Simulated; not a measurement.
A set of 12 reactions (group exchange), with CCSD(T)/CBS values in kJ/mol:

```
                                                                             reaction     ΔE
 `[SiH3][SiH2]BC=S` + `[GaH2][CH2][GeH3]` → `[SiH3][SiH2]B[CH]([GaH2])[GeH3]` + `C=S`  -31.4
                `[CH3][Al]([CH3])[SnH3]` + `BC` → `B[CH2][Al]([CH3])[CH3]` + `[SnH4]`    9.5
`[SiH3][SiH2][O][SnH3]` + `F[SiH2][GeH3]` → `F[SiH2][GeH2][SiH3]` + `[SiH3][O][SnH3]`  -27.5
                          `CO[SiH](O)Br` + `CC[SiH2]S` → `CCC[SiH2]S` + `O[SiH](O)Br`  -57.6
    `[CH3][InH][C]#N` + `N#[C][GeH2][C]#N` → `N#[C][GeH]([C]#N)[C]#N` + `[CH3][InH2]`   70.2
                    `C[O][Y]([OH])[OH]` + `OC(F)Cl` → `[OH][Y]([OH])[F]` + `COC(O)Cl`  -69.1
                          `C=C(Cl)[SiH2][AlH2]` + CH₃NH₂ → `NC[SiH2][AlH2]` + `C=CCl`   35.9
                              `C[Se]C(F)(F)F` + `OB(O)F` → `C[Se]B(O)O` + `FC(F)(F)F`   66.4
                                `C=C=NB(C)C` + `C#C[SeH]` → `CB(C)[SeH]` + `C#CN=C=C`   51.8
  `[GeH3][C]#[C][GeH3]` + `[CH3][AlH][CH3]` → `[CH3][AlH][CH2][GeH3]` + `C#[C][GeH3]`   18.5
                       `[AlH2][NH][AlH2]` + `CBOC` → `CO[B](C)[AlH2]` + `[NH2][AlH2]`  147.0
                `C[O][Ga]([NH2])[F]` + `[NH2][GeH3]` → `[NH2][Ga]([F])[GeH3]` + `CON`  215.7
```

Isolated molecules relaxed with PBE0-D4/def2-TZVP; ΔE leaves out vibrations. CBS: MP2 limit from def2 TZ/QZ plus the TZ coupled-cluster correction, frozen cores. This one scheme is used for every species. DFT in def2-TZVPP. B3LYP here is the variant with VWN-RPA as its local correlation; programs differ in this. Elements past krypton have def2 core potentials. For Br, Ga, Ge, In, Se, Sn, Y outer-core shells are correlated without core-valence functions, which leaves a few kJ/mol of doubt a bond. Scalar relativity is left out up to krypton. One conformer a species, not always the lowest. Close contacts that the SMILES don't draw, and that count in the energies: S···B 2.18 Å in `[SiH3][SiH2]BC=S`; H···Ga 1.97 Å in `[SiH3][SiH2]B[CH]([GaH2])[GeH3]`; Al···Cl 2.59 Å in `C=C(Cl)[SiH2][AlH2]`.

Question: Give the mean, mean absolute and largest difference (level minus CCSD(T)/CBS, kJ/mol) for: r2SCAN-D4, B3LYP-D4, ωB97X-V, ωB97M-V, PBE, PBE0, B3LYP, HF/def2-TZVPP, SCS-MP2/def2-TZVPP, CCSD/def2-TZVPP, CCSD(T)/def2-TZVPP, HF/def2-QZVPP, HF/CBS(def2), CCSD/CBS(def2). (Estimate.)

Answer: the program gave:
```
             level  mean  mean absolute  largest
         r2SCAN-D4   0.1            6.3     20.7
          B3LYP-D4   0.7            5.9    -16.4
           ωB97X-V  -0.5            4.5    -10.4
           ωB97M-V  -0.7            3.6    -11.2
               PBE  -1.4           11.3     35.0
              PBE0  -1.2            8.5     25.8
             B3LYP   3.6            9.1     37.9
     HF/def2-TZVPP   7.1           11.8     30.5
SCS-MP2/def2-TZVPP   2.8            5.9     16.3
   CCSD/def2-TZVPP   0.5            3.8      6.8
CCSD(T)/def2-TZVPP  -0.2            3.3     -7.3
     HF/def2-QZVPP   7.6           12.1     31.5
      HF/CBS(def2)   7.7           12.1     31.7
    CCSD/CBS(def2)   0.7            1.5     -4.6
```

The largest T1 diagnostic in the set is 0.020, for `[SiH3][SiH2]BC=S` (customary mark 0.02).

CCSD(T)/CBS is a level of theory with its own doubt, and the functionals carry their triple-zeta basis error, so these figures describe this set and don't rank the functionals.

Wall times of runs on species here (4 to 18 atoms): PBE0-D4/def2-TZVPP single point (48 runs), 0.6 to 9.5 s each on 2 to 4 threads, plus one NVIDIA H100 GPU for 2 of the runs; r2SCAN-D4/def2-TZVPP single point (48 runs), 0.9 to 8 s each on 2 to 4 threads, plus one NVIDIA H100 GPU for 2 of the runs; wB97X-V/def2-TZVPP single point (48 runs), 1.5 to 13 s each on 2 to 4 threads, plus one NVIDIA H100 GPU for 2 of the runs; MP2/def2-QZVPP single point (41 runs), 4.7 to 39 s each on 2 to 4 threads, plus one NVIDIA H100 GPU for 5 of the runs; PBE0-D4/def2-TZVP relaxation (48 runs), 2.6 s to 1.9 min each on 2 to 4 threads, plus one NVIDIA H100 GPU for 5 of the runs; PBE0-D4/def2-TZVP vibrational analysis (33 runs), 12 s to 2.7 min each on 2 to 4 threads. They ran on various AMD EPYC, Arm Neoverse and Intel Xeon processors (where recorded). Some hosts and some GPUs were shared, and the program was a development build.
